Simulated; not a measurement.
Reactions of CH9BSiSn (`[BH2][SnH]([CH3])[SiH3]`).

Computed with an electronic-structure code on PBE0-D4/def2-TZVP structures; ΔE is electronic, products minus reactants. CCSD(T)/CBS is the MP2 limit (def2-TZVPP, def2-QZVPP) plus CCSD(T) − MP2 in def2-TZVPP, frozen cores. This one scheme is used for every species. Elements past krypton have def2 core potentials. For Sn outer-core shells are correlated without core-valence functions, which leaves a few kJ/mol of doubt a bond. Each species was taken in one conformer, which may not be the lowest.

Problem. Order these by ΔE at CCSD(T)/CBS, lowest first. (Estimate.)
A. `[BH2][SnH]([CH3])[SiH3]` + `C[SiH2]N` → `BN[SiH2]C` + `[CH3][SnH2][SiH3]`
B. `[BH2][SnH]([CH3])[SiH3]` + `NC1=C[SiH2]1` → `NC1=C[SiH]1[SiH3]` + `[BH2][SnH2][CH3]`
C. `[BH2][SnH]([CH3])[SiH3]` + `[NH2][AlH2]` → `B[NH][AlH2]` + `[CH3][SnH2][SiH3]`
D. `[BH2][SnH]([CH3])[SiH3]` + `NC(O)O` → `OC(O)N[SiH3]` + `[BH2][SnH2][CH3]`

Solution. A (-150.6 kJ/mol), C (-134.8 kJ/mol), D (-2.8 kJ/mol), B (+30.9 kJ/mol).

Largest T1 diagnostic: 0.014, for `NC1=C[SiH]1[SiH3]`.

Wall-clock times of runs on species here (6 to 13 atoms): PBE0-D4/def2-TZVPP single point (11 runs), 1.5 to 5 s each; PBE0-D4/def2-TZVP vibrational analysis (8 runs), 46 s to 3.8 min each. They ran on 2 to 4 threads of various Arm Neoverse and Intel Xeon processors (where recorded). Some hosts were shared with other jobs. The program was a development build.
